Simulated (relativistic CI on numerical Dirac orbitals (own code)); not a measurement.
**Inner-shell lines of Db LXXXIX**

Method of calculation: Dirac-Coulomb-Breit CI, orbitals from a KLI potential per configuration, QED by a radiative potential, unscaled Slater integrals (own radial code, finite nucleus).

CI space (outside the closed core 1s2 2s2): 2p⁶3s²3p⁵, 2p⁵3s²3p⁵3d, 2p⁵3s²3p⁵4s, 2p⁵3s²3p⁵4d, 2p⁵3s3p⁶4d, 2p⁵3s3p⁶4s, 2p⁶3s3p⁶. Levels of other configurations are missing.

The table holds the strongest lines. The upper levels have an inner-shell vacancy. Auger decay, open to those above the ionisation limit, is not computed, and radiative decays to configurations outside the model are missing too. Absolute energies can be off by a few tenths of a per cent, so close lines can change order. LS names give the leading component, which can be well under half, for lower levels too. Brackets number the levels in order of energy.

```
   λ (Å)                    Upper                 Lower   A (s⁻¹)  gA (s⁻¹)
0.665083    2p⁵3s²3p⁵3d ⁴D5/2 [6]  2p⁶3s²3p⁵ ²P°3/2 [1]  3.69e+14  2.22e+15
 0.66359   2p⁵3s²3p⁵3d ⁴D3/2 [33]  2p⁶3s²3p⁵ ²P°1/2 [2]  6.78e+14  2.71e+15
0.648846   2p⁵3s²3p⁵3d ²D5/2 [24]  2p⁶3s²3p⁵ ²P°3/2 [1]  6.65e+15  3.99e+16
0.648685   2p⁵3s²3p⁵3d ²P1/2 [25]  2p⁶3s²3p⁵ ²P°3/2 [1]  2.25e+15  4.51e+15
0.647994   2p⁵3s²3p⁵3d ²P3/2 [26]  2p⁶3s²3p⁵ ²P°3/2 [1]  9.44e+15  3.77e+16
0.647636   2p⁵3s²3p⁵3d ²P1/2 [44]  2p⁶3s²3p⁵ ²P°1/2 [2]  1.12e+16  2.24e+16
0.647547   2p⁵3s²3p⁵3d ²D5/2 [27]  2p⁶3s²3p⁵ ²P°3/2 [1]  7.19e+14  4.31e+15
 0.64746   2p⁵3s²3p⁵3d ²S1/2 [28]  2p⁶3s²3p⁵ ²P°3/2 [1]  8.73e+15  1.75e+16
0.647384   2p⁵3s²3p⁵3d ²D3/2 [45]  2p⁶3s²3p⁵ ²P°1/2 [2]  1.11e+16  4.44e+16
0.647368   2p⁵3s²3p⁵3d ²P3/2 [29]  2p⁶3s²3p⁵ ²P°3/2 [1]  1.53e+15  6.11e+15
0.647046   2p⁵3s²3p⁵3d ²D5/2 [30]  2p⁶3s²3p⁵ ²P°3/2 [1]  3.64e+15  2.18e+16
0.500505   2p⁵3s²3p⁵4d ²D5/2 [70]  2p⁶3s²3p⁵ ²P°3/2 [1]  1.24e+15  7.42e+15
0.500369   2p⁵3s²3p⁵4d ²P3/2 [72]  2p⁶3s²3p⁵ ²P°3/2 [1]  1.45e+15  5.80e+15
0.500368   2p⁵3s²3p⁵4d ²S1/2 [73]  2p⁶3s²3p⁵ ²P°3/2 [1]  2.71e+15  5.42e+15
0.499639  2p⁵3s3p⁶4d ²P°1/2 [131]    2p⁶3s3p⁶ ²S1/2 [3]  3.61e+15  7.22e+15
0.499479  2p⁵3s3p⁶4d ²P°3/2 [132]    2p⁶3s3p⁶ ²S1/2 [3]  3.29e+15  1.32e+16
0.499456   2p⁵3s²3p⁵4d ²D5/2 [77]  2p⁶3s²3p⁵ ²P°3/2 [1]  1.81e+15  1.08e+16
 0.49944   2p⁵3s²3p⁵4d ²P3/2 [78]  2p⁶3s²3p⁵ ²P°3/2 [1]  1.95e+15  7.79e+15
0.499199  2p⁵3s²3p⁵4d ²P1/2 [116]  2p⁶3s²3p⁵ ²P°1/2 [2]  3.66e+15  7.32e+15
0.499172  2p⁵3s²3p⁵4d ²D3/2 [117]  2p⁶3s²3p⁵ ²P°1/2 [2]  3.59e+15  1.44e+16
0.498775   2p⁵3s²3p⁵4d ²D5/2 [79]  2p⁶3s²3p⁵ ²P°3/2 [1]  4.51e+14  2.70e+15
0.471596   2p⁵3s²3p⁵3d ⁴P1/2 [92]  2p⁶3s²3p⁵ ²P°3/2 [1]  7.16e+15  1.43e+16
0.471466  2p⁵3s²3p⁵3d ²D3/2 [134]  2p⁶3s²3p⁵ ²P°1/2 [2]  6.33e+15  2.53e+16
0.471459   2p⁵3s²3p⁵3d ²D5/2 [93]  2p⁶3s²3p⁵ ²P°3/2 [1]  7.71e+15  4.62e+16
0.471374   2p⁵3s²3p⁵3d ²P3/2 [94]  2p⁶3s²3p⁵ ²P°3/2 [1]  7.60e+15  3.04e+16
0.470818  2p⁵3s²3p⁵3d ²P1/2 [135]  2p⁶3s²3p⁵ ²P°1/2 [2]  7.84e+15  1.57e+16
 0.46994  2p⁵3s²3p⁵3d ²D3/2 [136]  2p⁶3s²3p⁵ ²P°1/2 [2]  1.48e+15  5.93e+15
0.384611  2p⁵3s²3p⁵4d ²D3/2 [167]  2p⁶3s²3p⁵ ²P°1/2 [2]  1.75e+15  6.98e+15
0.384579  2p⁵3s²3p⁵4d ⁴P1/2 [149]  2p⁶3s²3p⁵ ²P°3/2 [1]  2.64e+15  5.28e+15
0.384544  2p⁵3s²3p⁵4d ²P1/2 [168]  2p⁶3s²3p⁵ ²P°1/2 [2]  2.94e+15  5.88e+15
0.384537  2p⁵3s²3p⁵4d ²D5/2 [150]  2p⁶3s²3p⁵ ²P°3/2 [1]  2.70e+15  1.62e+16
0.384488  2p⁵3s²3p⁵4d ²P3/2 [151]  2p⁶3s²3p⁵ ²P°3/2 [1]  2.75e+15  1.10e+16
0.384392  2p⁵3s3p⁶4d ⁴D°1/2 [176]    2p⁶3s3p⁶ ²S1/2 [3]  2.86e+15  5.72e+15
0.384387  2p⁵3s3p⁶4d ²P°3/2 [177]    2p⁶3s3p⁶ ²S1/2 [3]  2.85e+15  1.14e+16
0.383463  2p⁵3s²3p⁵4d ²D3/2 [169]  2p⁶3s²3p⁵ ²P°1/2 [2]  1.16e+15  4.65e+15
```

Time and hardware: the run behind this needed 0.74 s of wall time on one thread (processor not recorded).
